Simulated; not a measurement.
Program: an electronic-structure code. Geometries: PBE0-D4/def2-TZVP. ΔE: electronic, gas phase. CBS: MP2 limit from def2 TZ/QZ plus the TZ coupled-cluster correction, frozen cores. This one scheme is used for every species. Functionals use def2-TZVPP. B3LYP here is the variant with VWN-RPA as its local correlation; programs differ in this. For Br outer-core shells are correlated without core-valence functions, which leaves a few kJ/mol of doubt a bond. Scalar relativity is left out up to krypton. Each species was taken in one conformer, which may not be the lowest.

`FC(F)CBr` → `FCBr` + `[CH]F`  (formal loss of a carbene)

```
             level  ΔE (kcal/mol)  difference from CCSD(T)/CBS
            PBE-D4          101.0                          2.1
         r2SCAN-D4          103.7                          4.8
           PBE0-D4          104.1                          5.2
          B3LYP-D4           97.2                         -1.7
           ωB97X-V          100.2                          1.3
           ωB97M-V           98.5                         -0.4
            B2PLYP           97.7                         -1.2
               PBE           99.3                          0.4
            r2SCAN          103.3                          4.4
              PBE0          102.7                          3.8
             B3LYP           94.5                         -4.4
     HF/def2-TZVPP           88.8                        -10.1
    MP2/def2-TZVPP          104.7                          5.8
SCS-MP2/def2-TZVPP           99.8                          0.9
   CCSD/def2-TZVPP           97.3                         -1.6
CCSD(T)/def2-TZVPP           97.8                         -1.1
     HF/def2-QZVPP           88.5                        -10.4
    MP2/def2-QZVPP          105.2                          6.3
SCS-MP2/def2-QZVPP          100.3                          1.4
      HF/CBS(def2)           88.5                        -10.4
     MP2/CBS(def2)          105.7                          6.8
    CCSD/CBS(def2)           98.3                         -0.6
       CCSD(T)/CBS           98.9                            0
```

Largest T1 diagnostic among the species: 0.018.

From PBE to PBE0 (25 % exact exchange), in def2-TZVPP and without D4, ΔE moves by +3.3 kcal/mol. In def2-TZVPP, CCSD(T) changes the Hartree–Fock value by +9.1 kcal/mol (the triples alone add +0.5 kcal/mol) and MP2 changes it by +15.9 kcal/mol. The D4 term adds +2.7 kcal/mol with B3LYP and +1.4 kcal/mol with PBE0; it sums over pairs of atoms, weighted by their polarisabilities, and B3LYP, whose exchange is more repulsive, gets the larger term.

CCSD(T)/CBS has its own doubt, a few kJ/mol and more with outer-core shells, so smaller differences from it don't rank the levels.

Wall times of runs on species here (3 to 8 atoms): PBE-D4/def2-TZVPP single point (3 runs), 0.75 to 2.1 s each on 2 to 4 threads; B3LYP-D4/def2-TZVPP single point (3 runs), 0.76 to 3.9 s each on 2 to 4 threads; B97M-V/def2-TZVPP single point (2 runs), 1.6 to 2.6 s each on 2 threads; CCSD(T)/def2-TZVPP single point (3 runs), 1.8 s to 2.7 min each on 2 to 4 threads; CCSD(T)/def2-QZVPP single point, 8.5 s on 2 threads; MP2/def2-QZVPP single point (2 runs), 5.5 to 19 s each on 2 to 4 threads. The processor was Arm Neoverse V2 (where recorded). Some hosts were shared, and the program was a development build.
